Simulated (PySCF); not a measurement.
**Eu(CN)3 at several levels of theory**

Computed with PySCF 2.14.0 (density fitting, no spin-orbit coupling) at the geometry relaxed with BP86:

```xyz
7
Eu(CN)3 (singlet in the valence; each metal's 4f electrons, 6 of them, lie in its core potential, out of spins and levels)
Eu    0.0000    0.0000    0.0000
C     2.3861    0.0000    0.0000
N     3.5677    0.0000    0.0000
C    -1.1931    2.0664    0.0000
N    -1.7839    3.0898    0.0000
C    -1.1931   -2.0664    0.0000
N    -1.7839   -3.0897    0.0000
```

```tsv
level	basis	state	HOMO (eV)	gap (eV)	charge on Eu1 (e)	population of f-type functions on Eu1 (polarisation alone where 4f lies in the core)	dipole about the centre of mass (D)	largest force component (eV/Å)
BP86	Eu lcecp-1-SVP with ECP52, C def2-SVP, N def2-SVP	singlet	-8.19	3.86	1.26	0.04	0.00	0.01
r2SCAN	the same	singlet	-8.52	4.47	1.42	0.04	0.00	1.11
TPSS	the same	singlet	-8.20	3.97	1.39	0.04	0.00	0.49
revPBE	the same	singlet	-8.00	3.66	1.27	0.04	0.00	0.22
BP86	Eu lcecp-1-TZVP with ECP52, C def2-TZVP, N def2-TZVP	singlet	-8.37	3.93	1.72	0.03	0.00	0.93
```

In the lcecp rows the 4f levels are missing from HOMO and gap, and the state counts the valence alone.

Charges are Mulliken's, which hang on the basis. The relaxation used the grid (50, 194), these runs (75, 302) or, all-electron (x2c bases, spin-free X2C Hamiltonian), (99, 590).

**Question.** What does wB97X with Eu lcecp-1-SVP with ECP52, C def2-SVP, N def2-SVP give here?

**Answer.** state singlet, HOMO (eV) -12.26, gap (eV) 10.59, charge on Eu1 (e) 1.48, population of f-type functions on Eu1 (polarisation alone where 4f lies in the core) 0.04, dipole about the centre of mass (D) 0.00, largest force component (eV/Å) 2.24. Time: 8.9 s on 2 threads of Arm Neoverse V1 (shared host), from an already converged density.

In the first row's basis the gap widens with exact exchange: 3.7 to 4.5 eV for revPBE, BP86, TPSS, r2SCAN (none); 10.6 eV for wB97X (rising or full at long range).

A frequency check found unstable modes (1, the lowest at -34 cm⁻¹), so the relaxed geometry is a saddle point, or these are noise. An lcecp potential fixes the number of 4f electrons, so in runs with it no electron can move into or out of that shell.
